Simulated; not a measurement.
Br34+, configuration 1s1.

Calculated with a radial shooting solver on a logarithmic mesh with Libxc functionals: scalar-relativistic Kohn-Sham, revPBE, spin-polarised, spherical densities, point nucleus; open shells are filled with parallel spins first.

Energy parts (eV):
| part | energy |
|---|---|
| total | -16946.973 |
| kinetic | 17528.902 |
| electron-nucleus | -34476.907 |
| Hartree | 304.950 |
| exchange-correlation | -303.919 |

Orbitals (lengths in bohr, moments of r in powers of bohr; r(90%) holds 90 % of the orbital's charge):
orbital  occ.  eigenvalue (eV)  r(90%)
1s up       1        -16721.96  0.0748
2s up       0        -4119.844   0.258
2p up       0        -4052.980   0.229

The highest occupied level is 1s up at -16722.0 eV. For comparison, the ionisation energy in NIST's Atomic Spectra Database is 16937.1 eV (theoretical). In exact Kohn-Sham theory the highest level is minus the ionisation energy, but local and semilocal functionals leave it too shallow, through self-interaction and a potential that decays too fast; potentials with the right tail come closer. The density falls to 0.001 e/bohr^3 at r = 0.23 bohr. Summed over all electrons, <r^2> = 0.002360 bohr^2, which gives a Langevin (diamagnetic) susceptibility term of -0.00187 x 10^-6 cm^3/mol. Spin moment in Bohr magnetons: 1.

The calculation behind this needed 0.04 s (wall time) on one thread (processor not recorded).
